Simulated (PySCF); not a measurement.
Isomers of C7H13FO2, one GFN2-xTB conformer each. Single-point energies are computed at PBE0/pcSseg-1 (PySCF, gas phase, no added dispersion term), electronic only.

```csv
SMILES,GFN2-xTB relative energy (kJ/mol)
CCO[C@@H]1C[C@H]1[C@@H](F)OC,80.6
CC[C@@H]1COC[C@@H](CF)O1,0.0
CO[C@@H](C)C(C)(C)C(=O)F,7.1
CCO[C@@H]1C[C@@H]1[C@@H](F)OC,80.5
```

Conformers: `[CH3:1][CH2:2][O:3][C@@H:4]1[CH2:5][C@H:6]1[C@@H:7]([F:8])[O:9][CH3:10]` with C1–C2–O3–C4 -69°, C2–O3–C4–C5 166°, C5–C6–C7–F8 32°, C6–C7–O9–C10 173°; `[CH3:1][CH2:2][C@@H:3]1[CH2:4][O:5][CH2:6][C@@H:7]([CH2:8][F:9])[O:10]1` with C1–C2–C3–C4 -172°, C6–C7–C8–F9 -80°, C2–C3–C4–O5 -175°, C3–C4–O5–C6 60°, C4–O5–C6–C7 -59°, O5–C6–C7–C8 -70°; `[CH3:1][O:2][C@@H:3]([CH3:4])[C:5]([CH3:6])([CH3:7])[C:8](=[O:9])[F:10]` with C1–O2–C3–C4 74°, O2–C3–C5–C6 -59°, C3–C5–C8–O9 130°; `[CH3:1][CH2:2][O:3][C@@H:4]1[CH2:5][C@@H:6]1[C@@H:7]([F:8])[O:9][CH3:10]` with C1–C2–O3–C4 -75°, C2–O3–C4–C5 175°, C5–C6–C7–F8 67°, C6–C7–O9–C10 175°.

Question: What does PBE0/pcSseg-1 give for the same structures?

Answer: 
| SMILES | PBE0/pcSseg-1 E (Eh) | PBE0/pcSseg-1 (kJ/mol) | GFN2-xTB (kJ/mol) | point group |
| --- | --- | --- | --- | --- |
| CO[C@@H](C)C(C)(C)C(=O)F | -524.22844 | 0.0 | 7.1 | C1 |
| CC[C@@H]1COC[C@@H](CF)O1 | -524.19862 | 78.3 | 0.0 | C1 |
| CCO[C@@H]1C[C@H]1[C@@H](F)OC | -524.17193 | 148.4 | 80.6 | C1 |
| CCO[C@@H]1C[C@@H]1[C@@H](F)OC | -524.16964 | 154.4 | 80.5 | C1 |

GFN2-xTB puts CC[C@@H]1COC[C@@H](CF)O1 lowest instead; measured from each level's own lowest isomer, the values differ by up to 78.3 kJ/mol (CC[C@@H]1COC[C@@H](CF)O1: 0.0 against 78.3). As drawn, the lowest has a C=O bond and a quaternary carbon, which the highest lacks; the highest has a three-membered ring, which the lowest lacks. Neighbours about 10 kJ/mol apart or less (CCO[C@@H]1C[C@H]1[C@@H](F)OC and CCO[C@@H]1C[C@@H]1[C@@H](F)OC) can change places with a better method, another conformer or zero-point energy. CCO[C@@H]1C[C@H]1[C@@H](F)OC and CCO[C@@H]1C[C@@H]1[C@@H](F)OC are stereoisomers, 6.0 kJ/mol apart in the conformers taken.

Question: Which frontier levels, dipoles and rotational constants go with these structures?

Answer: 
```tsv
SMILES	HOMO (eV, PBE0/pcSseg-1)	LUMO (eV)	dipole (D)	A, B, C (MHz)
CO[C@@H](C)C(C)(C)C(=O)F	-7.72	-0.34	3.25	2037, 912.7, 867.2
CC[C@@H]1COC[C@@H](CF)O1	-7.03	1.44	1.99	2003, 902.2, 696.1
CCO[C@@H]1C[C@H]1[C@@H](F)OC	-6.90	1.55	2.18	1846, 912.0, 680.6
CCO[C@@H]1C[C@@H]1[C@@H](F)OC	-7.11	1.45	2.07	1661, 1056, 714.6
```

Timing: 4 timed runs behind this (PBE0/pcSseg-1 NMR shielding; inputs of 23 atoms) needed 50 to 69 s of wall time each, on one thread of Arm Neoverse V1 or Intel Xeon Platinum 8375C (where recorded). Some hosts were shared with other jobs, which can slow a run.
